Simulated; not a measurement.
The mendelevium ion Md87+, configuration [Ne] 3s2 3p2. Method: Dirac Kohn-Sham, LB94 model potential, spin-unpolarised, spherical densities, finite nucleus; open shells fill j = l - 1/2 first; Fermi nuclear charge, rms radius 5.89 fm (estimated from 0.836 A^(1/3) + 0.57 fm); computed with a radial shooting solver on a logarithmic mesh with Libxc functionals.

Normalised radial functions P(r) = r R(r) (large component), r in bohr:

r	2p1/2	3d3/2
0.00117	0.3786	0.0008
0.001452	0.4556	0.0013
0.001787	0.5465	0.0020
0.002218	0.6628	0.0031
0.002753	0.8071	0.0050
0.003417	0.9864	0.0081
0.004207	1.1995	0.0129
0.005221	1.4709	0.0212
0.006479	1.8005	0.0348
0.007978	2.1771	0.0561
0.009901	2.6276	0.0919
0.01229	3.1249	0.1498
0.01525	3.6376	0.2416
0.01878	4.0954	0.3772
0.0233	4.4584	0.5866
0.02892	4.6149	0.8865
0.0359	4.4782	1.2907
0.0442	4.0274	1.7716
0.05485	3.2619	2.3201
0.06808	2.3241	2.8172
0.08449	1.4110	3.1129
0.104	0.7235	3.0692
0.1291	0.2841	2.6247
0.1602	0.0823	1.8753
0.1973	0.0175	1.0980
0.2448	0.0022	0.4793
0.3039	0.0002	0.1482
0.3771	0.0000	0.0298

2p1/2: eigenvalue -36249 eV, 0 radial nodes, <r> = 0.0383 bohr, 90 % of the charge inside 0.0656 bohr. 3d3/2 (empty): eigenvalue -12557.7 eV, 0 radial nodes, <r> = 0.108 bohr, 90 % of the charge inside 0.165 bohr.

Timing: the run behind this took 0.07 s of wall time on one thread (processor not recorded).
